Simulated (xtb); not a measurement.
The aim was a calculation of C₆H₁₈NSi, charge +1, singlet, at a GFN2-xTB geometry with xtb 6.7.1 with GFN2-xTB with ALPB(water).

The xtb input:
```
$ xtb mol.xyz --gfn 2 --chrg 1 --uhf 0 --alpb water --json

# file mol.xyz
27

C    -2.44158447   -0.47259998   -0.84144908
C    -1.38377505    0.42128854   -0.20783463
C    -1.73863077    0.73716648    1.23735969
N    -0.03310401   -0.22980527   -0.36168150
Si    0.45371572   -1.41503465    1.02917220
C     1.01927492    0.72867460   -0.84438929
C     2.24028155   -0.02599562   -1.35083361
C     1.41401906    1.74508257    0.21320984
H    -2.51594642   -1.42669558   -0.32556153
H    -2.22926365   -0.65454190   -1.89371515
H    -3.41231782    0.01209833   -0.78351925
H    -1.34826911    1.36166465   -0.76867485
H    -1.34826911    1.36166465   -0.76867485
H    -0.96095528    1.30642068    1.73599187
H    -1.94130553   -0.16588165    1.80803622
H    -2.64395264    1.33976029    1.24706630
H    -0.15384152   -0.86414291   -1.15599135
H     0.78441183   -0.58117691    2.16992428
H     1.55508762   -2.16694785    0.44665064
H    -0.74176644   -2.23455858    1.16638405
H     0.57543820    1.26319539   -1.69410042
H     2.83759342   -0.41669568   -0.53146549
H     2.86826675    0.65667093   -1.91753761
H     1.96260827   -0.84267222   -2.01428777
H     2.15213112    2.41998132   -0.21254861
H     0.56953383    2.34730385    0.53387949
H     1.86474402    1.26364066    1.07645148
```

The log (banner, timings and long lists left out):

```
   ID    Z sym.   atoms
    1    6 C      1-3, 6-8
    2    7 N      4
    3   14 Si     5
    4    1 H      9-27

           -------------------------------------------------
          |                Calculation Setup                |
           -------------------------------------------------

########################################################################
[ERROR] Program stopped due to fatal error
-3- Some atoms in the start geometry are *very* close
-2- XTB REFUSES TO CONTINUE WITH THIS CALCULATION!
-1- Found *very* short distance of  0.000E+00 for H12-H13
########################################################################
```

Question: Diagnose this run.

Answer: The line of atom 12 was pasted twice. The program stops before any SCF cycle: `-1- Found *very* short distance of  0.000E+00 for H12-H13`. Mend: delete the second copy.
```diff
 # file mol.xyz
-27
+26
-H    -1.34826911    1.36166465   -0.76867485
```
The mended run converges to -26.37895 Eh.
